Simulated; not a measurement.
Reaction (formal exchange of groups at the Al–F bond): `[OH][Al]([OH])[F]` + `B1C[SiH2]1` → `[OH][Al]([OH])[CH]1B[SiH2]1` + H–F

Program: an electronic-structure code. Geometries: PBE0-D4/def2-TZVP. ΔE: electronic, gas phase. CCSD(T)/CBS is the MP2 limit (def2-TZVPP, def2-QZVPP) plus CCSD(T) − MP2 in def2-TZVPP, frozen cores. This one scheme is used for every species. DFT in def2-TZVPP. HSE06 is defined as in plane-wave codes. Each species was taken in one conformer, which may not be the lowest.

`[OH][Al]([OH])[F]`:

Z-matrix (Å, degrees):
```
Al
O 1 1.680
F 1 1.647 2 120.7
O 1 1.680 2 118.5 3 180.0
H 2 0.955 1 122.9 3 0.0
H 4 0.955 1 122.9 2 -180.0
```

`B1C[SiH2]1`:

Z-matrix (Å, degrees):
```
C
Si 1 2.033
B 1 1.486 2 63.3
H 1 1.088 2 139.0 3 -110.8
H 1 1.093 2 86.3 3 131.3
H 2 1.480 1 102.1 3 -130.0
H 2 1.487 1 125.0 3 104.0
H 3 1.187 1 132.1 2 -141.0
```

`[OH][Al]([OH])[CH]1B[SiH2]1`:

```xyz
12

O     0.383    2.188    0.808
Al   -0.403    0.712    0.516
O    -1.741    0.162    1.401
C    -0.021   -0.080   -1.239
B    -0.286   -1.497   -1.507
Si    1.170   -1.221   -0.261
H     0.150    2.788    1.513
H    -1.990    0.493    2.261
H    -0.007    0.759   -1.936
H    -0.779   -2.217   -2.309
H     2.644   -1.234   -0.429
H     0.880   -0.853    1.183
```

H–F:

```xyz
2

F     0.284    0.183   -0.312
H    -0.284   -0.183    0.312
```

(1) Is it downhill or uphill in electronic energy at CCSD(T)/CBS, and by how much? (An estimate is asked.)

(2) What do these levels give: r2SCANh-D4, BHLYP-D4, ωB97M-V, PBE-QIDH, r2SCAN, r2SCANh, HSE06, BHLYP, LC-ωPBE, MP2/def2-SVP, SCS-MP2/def2-TZVPP, HF/CBS(def2)? (Best estimate.)

Largest T1 diagnostic among the species: 0.014.

Results:

(1) The calculation gave: Uphill: ΔE = +1.11 eV.

(2) The program gave: r2SCANh-D4 1.10, BHLYP-D4 1.24, ωB97M-V 1.13, PBE-QIDH 1.07, r2SCAN 1.13, r2SCANh 1.12, HSE06 1.08, BHLYP 1.38, LC-ωPBE 1.11, MP2/def2-SVP 1.19, SCS-MP2/def2-TZVPP 1.21, HF/CBS(def2) 1.51 eV.

Leaving LDA and LC-ωPBE aside and taking each functional with its dispersion term where it has one, the values, not all of them listed here, spread over 0.28 eV, from HSE06-D4 to B2PLYP. LDA lies −0.16 eV from PBE without D4. At CCSD(T), def2-SVP lies +0.10 eV from the extrapolated value and def2-TZVPP +0.03 eV. The D4 term adds −0.13 eV with B3LYP and −0.08 eV with PBE0; it sums over pairs of atoms, weighted by their polarisabilities, and B3LYP, whose exchange is more repulsive, gets the larger term.

B3LYP here is the variant with VWN-RPA as its local correlation; programs differ in this.

Wall-clock times of runs on species here (2 to 12 atoms): CCSD(T)/def2-QZVPP single point, 0.75 s on 2 threads; BHLYP-D4/def2-TZVPP single point (4 runs), 0.2 to 5.5 s each on 2 to 4 threads; LC-wPBE/def2-TZVPP single point (2 runs), 1.8 to 4.2 s each on 2 to 4 threads; B97M-V/def2-TZVPP single point (4 runs), 0.45 to 14 s each on 2 to 4 threads; PBE0-D4/def2-TZVP relaxation (4 runs), 0.76 to 67 s each on 2 to 4 threads; PBE0-D4/def2-TZVP vibrational analysis (4 runs), 1.2 s to 4.1 min each on 2 to 4 threads. The processor was Arm Neoverse V2 (where recorded). Some hosts were shared, and the program was a development build.
